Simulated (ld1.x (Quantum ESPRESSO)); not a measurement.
**Pseudopotential generation for lawrencium: ultrasoft, LDA (PZ), scalar-relativistic.**

| Quantity | Value |
| --- | --- |
| Element | Lr |
| Generator | ld1.x (Quantum ESPRESSO) 7.5 |
| Type | ultrasoft |
| Functional | LDA (PZ) |
| Relativity | scalar-relativistic |
| Frozen core | [Xe] 4f14 |
| Valence charge | 35 |
| Reference configuration | 5d10 5f14 6s2 6p6 6d0 7s1 7p0 (charge +2) |
| Partial waves | 6s (bound): rcut 1.65, rcutus 2.05 bohr; 7s (bound): rcut 1.65, rcutus 2.05 bohr; 6p (bound): rcut 2.10, rcutus 2.50 bohr; 7p (bound, empty): rcut 2.10, rcutus 2.50 bohr; 5d (bound): rcut 0.90, rcutus 1.05 bohr; 6d (bound, empty): rcut 0.90, rcutus 1.05 bohr; 5f (bound): rcut 0.85, rcutus 0.95 bohr; 5f channel at -1.7 Ry: rcut 0.85, rcutus 0.95 bohr |
| Local potential | all-electron potential smoothed inside 0.80 bohr (lloc = -1) |
| Core correction | Bessel-smoothed model core inside 0.55 bohr |
| Augmentation charge | PSQ, inside the norm-conserving radii |

Poles of the logarithmic derivatives, all-electron (AE) and pseudo (PS). s: poles at -6.4, 1.3 (AE) and -6.4, -3.1, 1.9 (PS) Ry. p: poles at -3.2, 3.7 (AE) and -3.2, 2.6 (PS) Ry. d: poles at -0.1 (AE) and -0.1 (PS) Ry. f: poles at -2.0, 3.4 (AE) and -2.0, 3.3 (PS) Ry. Test radius 2.71 bohr.

- Configuration tests: test run stopped at test 4 of 9 (negative rho)
- Lowest eigenvalue of the overlap operator: -0.77 (p channel); it is negative, so in a basis up to 400 Ry S is not positive definite and the file is unfit for use
- Density cutoff estimated by the generator: 805 Ry

The ghost test of this file was not conclusive. Its overlap operator is not positive definite in a basis up to 400 Ry (lowest eigenvalue s -0.03, p -0.77, d -0.12), so the file is unfit for use: the generalised eigenproblem breaks down once the basis is large enough, and its test numbers describe a broken file.

The calculation behind this needed 2.1 s (wall time) on one thread (processor not recorded).
